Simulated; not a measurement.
Reactions of C$_{3}$H$_{8}$N$_{2}$, SMILES `CN=C(C)N`.

Program: an electronic-structure code. Geometries: PBE0-D4/def2-TZVP. ΔE: electronic, gas phase. CBS: MP2 limit from def2 TZ/QZ plus the TZ coupled-cluster correction, frozen cores. This one scheme is used for every species. Double bonds are as drawn, so ΔE can hold a change between cis and trans. DFT in def2-TZVPP. def2 core potentials past Kr. For Cd, Ge outer-core shells are correlated without core-valence functions, which leaves a few kJ/mol of doubt a bond. Scalar relativity is left out up to krypton. Each species was taken in one conformer, which may not be the lowest. Close contacts that the SMILES don't draw, and that count in the energies: O···B 1.66 Å in `BC(O)O`; O···B 1.65 Å in `BC(O)OC`.

```json
{"reaction": "`C/N=C(\\C)N` + `[OH][Cd][Cl]` → `C[O][Cd][Cl]` + `CC(=N)N`", "ωB97M-V (kJ/mol)": "35", "HF/CBS(def2) (kJ/mol)": "20", "CCSD/CBS(def2) (kJ/mol)": "38", "PBE0-D4 (kJ/mol)": "36", "CCSD(T)/CBS(def2) (kJ/mol)": "39"}
{"reaction": "`C/N=C(\\C)N` + `C[NH][AlH2]` → `CC1=[N+](C)[AlH2-][N]1C` + NH₃", "ωB97M-V (kJ/mol)": "-111", "HF/CBS(def2) (kJ/mol)": "-103", "CCSD/CBS(def2) (kJ/mol)": "-111", "PBE0-D4 (kJ/mol)": "-117", "CCSD(T)/CBS(def2) (kJ/mol)": "-114"}
{"reaction": "`C/N=C(\\C)N` + `BC(O)O` → `BC(O)OC` + `CC(=N)N`", "ωB97M-V (kJ/mol)": "9", "HF/CBS(def2) (kJ/mol)": "-2", "CCSD/CBS(def2) (kJ/mol)": "10", "PBE0-D4 (kJ/mol)": "12", "CCSD(T)/CBS(def2) (kJ/mol)": "10"}
{"reaction": "`C/N=C(\\C)N` + `[CH3][Ge]([OH])([OH])[OH]` → `C[O][Ge]([CH3])([OH])[OH]` + `C/N=C\\N`", "ωB97M-V (kJ/mol)": "75", "HF/CBS(def2) (kJ/mol)": "65", "CCSD/CBS(def2) (kJ/mol)": "75", "PBE0-D4 (kJ/mol)": "75", "CCSD(T)/CBS(def2) (kJ/mol)": "76"}
{"reaction": "`C/N=C(\\C)N` + `CCCS` → `CCCSC` + `C/N=C\\N`", "ωB97M-V (kJ/mol)": "23", "HF/CBS(def2) (kJ/mol)": "25", "CCSD/CBS(def2) (kJ/mol)": "22", "PBE0-D4 (kJ/mol)": "21", "CCSD(T)/CBS(def2) (kJ/mol)": "21"}
```

Largest T1 diagnostic: 0.016, for `C[O][Cd][Cl]`.

Wall-clock times of runs on species here (4 to 18 atoms): PBE0-D4/def2-TZVPP single point (14 runs), 0.46 to 20 s each on 2 to 4 threads, plus one NVIDIA H100 GPU for 2 of the runs; PBE0-D4/def2-TZVP vibrational analysis (10 runs), 7.5 s to 4.7 min each on 2 to 4 threads. They ran on various AMD EPYC, Arm Neoverse and Intel Xeon processors (where recorded). Some hosts and some GPUs were shared, so the times are rough. The program was a development build.
